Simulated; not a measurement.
`C[CH2][AlH][CH3]` + H₂ → `C[CH2][AlH2]` + CH₄ at 298.15 K and 1 bar (hydrogenolysis of the Al–C bond).

Gas-phase electronic energies from the program, PBE0-D4/def2-TZVP geometries. CCSD(T)/CBS adds triple-zeta CCSD(T) − MP2 to the extrapolated MP2 energy (def2 sets, frozen cores). This one scheme is used for every species. One conformer a species, not always the lowest.

| species | CCSD(T)/CBS energy (Eh) | H − E (kJ/mol) | S (J/(mol·K)) |
| --- | --- | --- | --- |
| `C[CH2][AlH][CH3]` | -361.58986 | 301.2 | 358.6 |
| H₂ | -1.17544 | 35.1 | 130.4 |
| `C[CH2][AlH2]` | -322.31200 | 219.9 | 307.9 |
| CH₄ | -40.46206 | 127.4 | 186.2 |

H − E and S are ideal-gas, rigid-rotor, harmonic terms from PBE0-D4/def2-TZVP, for one conformer and one mirror image of each species. For small species the MP2-based limit differs from directly extrapolated CCSD(T) by up to some mEh (0.8 for H₂); such offsets cancel only in part. 1 Eh = 2625.50 kJ/mol, R = 8.31446 J/(mol·K).

Problem. By hand: ΔE, ΔH, ΔS and ΔG.

Solution. ΔE = (-322.31200) + (-40.46206) − (-361.58986) − (-1.17544) = -0.00876 Eh = -23.0 kJ/mol. Δ(H − E) = 219.9 + 127.4 − 301.2 − 35.1 = 11.0, so ΔH = -12.0 kJ/mol. ΔS = 307.9 + 186.2 − 358.6 − 130.4 = 5.1 J/(mol·K). ΔG = -12.0 − 298.15 × (5.1)/1000 = -13.5 kJ/mol.

Problem. By hand: the equilibrium constant, and the temperature at which ΔG would vanish if ΔH and ΔS stayed fixed.

Solution. log₁₀ K = −ΔG/(RT ln 10) = 2.4. ΔH and −TΔS have one sign here, so there is no such temperature.

The number of gas molecules stays the same, so ΔS is small and ΔH decides. A doubt of 5 kJ/mol in ΔE shifts log₁₀ K by 0.9 here. Other conformers and mirror images would add mixing entropy, several J/(mol·K) or more a flexible species. Modes under 60 cm⁻¹, often nearly free rotors, make the harmonic entropy too high. These are equilibria of isolated gas molecules and say nothing of rates. Largest T1 diagnostic: 0.009 (customary marks: 0.02 for closed shells, 0.045 for open ones).

ΔS is within the doubt of such terms, so its sign, and with it that verdict, could turn.

Wall times of runs on species here (2 to 13 atoms): PBE0-D4/def2-TZVP relaxation (4 runs), 0.15 to 44 s each; PBE0-D4/def2-TZVP vibrational analysis (4 runs), 0.15 s to 2 min each. They ran on 2 to 4 threads of Intel Xeon at 2.8 GHz (where recorded). Some hosts were shared with other jobs. The program was a development build.
